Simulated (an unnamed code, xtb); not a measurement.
C3H6BBr: which of two structures lies lower

We compare I, `B[C@@H]1C[C@@H]1Br`, a singlet, with II, a singlet given by its coordinates. Both are isolated molecules in the gas phase, relaxed with r2SCAN-D4/def2-SVP; the shapes shown needn't be the lowest conformers.

I (Å):

```xyz
11

C     0.8754    0.1566   -0.7442
C     0.2113   -0.2695    0.6044
C     0.8780    1.0396    0.4732
B    -0.1940    0.1600   -1.8435
Br   -0.1521    2.6681    0.5691
H    -0.0647   -0.5551   -2.8092
H    -1.1998    0.8126   -1.7073
H     1.8414   -0.3264   -0.9332
H     0.7001   -1.0632    1.1780
H    -0.8826   -0.2801    0.6370
H     1.8420    1.1870    0.9666
```

II (Å):

```xyz
11

C     0.4923    0.3014   -0.5488
C     0.5433   -0.0672    0.8876
C     0.1187    1.3264    0.4570
B    -0.0443   -0.2757   -1.8874
Br    2.1951    0.4973   -1.5942
H     0.0242   -1.4642   -2.0865
H    -0.5645    0.4676   -2.6834
H    -0.2097   -0.7831    1.2364
H     1.5163   -0.1582    1.3791
H     0.8150    2.1432    0.6679
H    -0.9391    1.6106    0.4968
```

Close contacts (Å): C1–C2 1.48, C1–C3 1.48, C1–B4 1.55, C1–Br5 2.01, C2–C3 1.52, B4–Br5 2.39, C2–H8 1.10, C2–H9 1.09, C3–H10 1.09, C3–H11 1.10, B4–H6 1.21, B4–H7 1.21.

Estimate E(II) − E(I) at the level CCSD(T)/def2-SVP + ΔMP2/def2-TZVPP.

Calculated at CCSD(T)/def2-SVP + ΔMP2/def2-TZVPP: E(II) − E(I) = +2.1 kcal/mol, so structure I lies lower.

Level by level:

```
                             level            geometry  E(II) − E(I) (kcal/mol)  departure from the last row (kcal/mol)  job, with rough time for the two
                          GFN2-xTB            GFN2-xTB                      −1.6                                    −3.7                      optimisation
                         HF/STO-3G            GFN2-xTB                      +3.6                                    +1.5              single point, 0.34 s
      r2SCAN-D4/def2-SVP//GFN2-xTB            GFN2-xTB                      +1.2                                    −0.9               single point, 2.4 s
                r2SCAN-D4/def2-SVP  r2SCAN-D4/def2-SVP                      +1.0                                    −1.1                optimisation, 29 s
                       HF/def2-SVP  r2SCAN-D4/def2-SVP                      +4.7                                    +2.7           part of the CCSD(T) run
                      MP2/def2-SVP  r2SCAN-D4/def2-SVP                      +2.8                                    +0.7           part of the CCSD(T) run
                  CCSD(T)/def2-SVP  r2SCAN-D4/def2-SVP                      +2.4                                    +0.3                      single point
CCSD(T)/def2-SVP + ΔMP2/def2-TZVPP  r2SCAN-D4/def2-SVP                      +2.1                                                        single point, 30 s
```

GFN2-xTB puts the two in the other order. The largest departure from CCSD(T)/def2-SVP + ΔMP2/def2-TZVPP is that of GFN2-xTB, 3.7 kcal/mol. The last row adds to CCSD(T) the change of the MP2 difference between the two basis sets, here −0.3 kcal/mol.

With thermal terms from frequencies at re-optimised GFN2-xTB minima (ideal gas, soft modes damped towards free rotors, one conformer each, 298.15 K, 1 atm): on the last row, ΔE + ΔZPE = +2.4, ΔH = +2.3, ΔG = +2.7 kcal/mol.

The correlated steps freeze 13 core orbitals; the filled d shell of Br is correlated, in a basis made for valence electrons. Mirror images aren't counted in ΔG. Codes used: unnamed code, xtb 6.7.1; the last row on 2 threads of Intel(R) Xeon(R) 6975P-C (Granite Rapids) on a shared host.
